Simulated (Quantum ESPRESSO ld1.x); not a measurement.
Values are calculated unless marked as measured or tabulated.
Input file for ld1.x (Quantum ESPRESSO 7.5):

```
 &input
    atom='Ar',
    iswitch=1,
    rel=0,
    lsd=1,
    dft='SLA-VWN',
    config='[Ne] 3s1 3s0 3p5',
    isic=1,
    verbosity='high',
    prefix='ld1',
    max_out_wfc=37,
    file_charge='ld1.rho',
 /
```

Command: `OMP_NUM_THREADS=1 ld1.x < ld1.in > ld1.out`

Output:

```
     Program LD1 v.7.5 starts

     --------------------------- All-electron run ----------------------------

     atomic number is 18.00
     dft =SLA-VWN   lsd =1 sic =1 latt =0  beta=0.20 tr2=1.0E-14
     Exchange-correlation= SLA-VWN
                           (   1   2   0   0   0   0   0)
     mesh =1813 r(mesh) = 100.04582 a.u. xmin = -7.00 dx = 0.00800
     1 Ry =  13.60569312 eV

     n l     nl                  e(Ry)          e(Ha)          e(eV)
     1 0     1S 1( 1.00)    -238.943870649    -119.471935324  -3250.9969777
     2 0     2S 1( 1.00)     -25.492142755     -12.746071377   -346.8382714
     2 1     2P 1( 3.00)     -21.137616783     -10.568808391   -287.5919273
     3 0     3S 1( 1.00)      -4.296282367      -2.148141184    -58.4538995
     3 0     3S 2( 0.00)      -4.106339358      -2.053169679    -55.8695932
     3 1     3P 1( 3.00)      -3.170026536      -1.585013268    -43.1304082
     1 0     1S 2( 1.00)    -238.898238976    -119.449119488  -3250.3761271
     2 0     2S 2( 1.00)     -25.443747141     -12.721873571   -346.1798155
     2 1     2P 2( 3.00)     -21.084936426     -10.542468213   -286.8751745
     3 1     3P 2( 2.00)      -2.992145575      -1.496072788    -40.7102145

     final scf error:  5.3E-15 reached in  66 iterations

     Etot =   -1052.547344 Ry,    -526.273672 Ha,  -14320.636166 eV
     Total magnetization:    2.00 Bohr mag.

     Ekin =    1051.463859 Ry,     525.731929 Ha,   14305.894591 eV
     Encl =   -2469.444648 Ry,   -1234.722324 Ha,  -33598.506062 eV
     Eh   =     427.273086 Ry,     213.636543 Ha,    5813.346488 eV
     Exc  =     -61.839641 Ry,     -30.919821 Ha,    -841.371183 eV

     SIC information:
     Esich=     -44.565020 Ry,     -22.282510 Ha,    -606.337991 eV
     Esicxc=     39.605707 Ry,      19.802853 Ha,     538.863090 eV
     Esictot=    -4.959314 Ry,      -2.479657 Ha,     -67.474901 eV

     tot-Exc=   -56.880328 Ry,     -28.440164 Ha,    -773.896282 eV
     int-Exc=   -17.274621 Ry,      -8.637310 Ha,    -235.033192 eV
     int-Eh=    382.708066 Ry,     191.354033 Ha,    5207.008497 eV

     normalization and overlap integrals

     s(1S/1S) =  1.000000  <r> =   0.0861  <r2> =    0.0099  r(max) =   0.0565
     s(1S/2S) =  0.004040
     s(1S/3S) =  0.001096
     s(2S/2S) =  1.000000  <r> =   0.4179  <r2> =    0.2072  r(max) =   0.3415
     s(2S/3S) =  0.003441
     s(2P/2P) =  1.000000  <r> =   0.3759  <r2> =    0.1754  r(max) =   0.2796
     s(2P/3P) =  0.008796
     s(3S/3S) =  1.000000  <r> =   1.3287  <r2> =    2.0324  r(max) =   1.1521
     s(3S/3S) =  1.000000  <r> =   1.3425  <r2> =    2.0799  r(max) =   1.1521
     s(3S/1S) =  0.001082
     s(3S/2S) =  0.003381
     s(3P/3P) =  1.000000  <r> =   1.4512  <r2> =    2.4639  r(max) =   1.2185
     s(1S/1S) =  1.000000  <r> =   0.0861  <r2> =    0.0099  r(max) =   0.0565
     s(1S/2S) =  0.004041
     s(2S/2S) =  1.000000  <r> =   0.4175  <r2> =    0.2068  r(max) =   0.3415
     s(2P/2P) =  1.000000  <r> =   0.3756  <r2> =    0.1750  r(max) =   0.2796
     s(2P/3P) =  0.008573
     s(3P/3P) =  1.000000  <r> =   1.4785  <r2> =    2.5663  r(max) =   1.2283

     ------------------------ End of All-electron run ------------------------
```

Run on one thread of a shared host, so times are rough (Intel(R) Xeon(R) Processor @ 2.60GHz): 1.1 s of CPU time, 2.5 s wall, 66 iterations on 1813 mesh points.
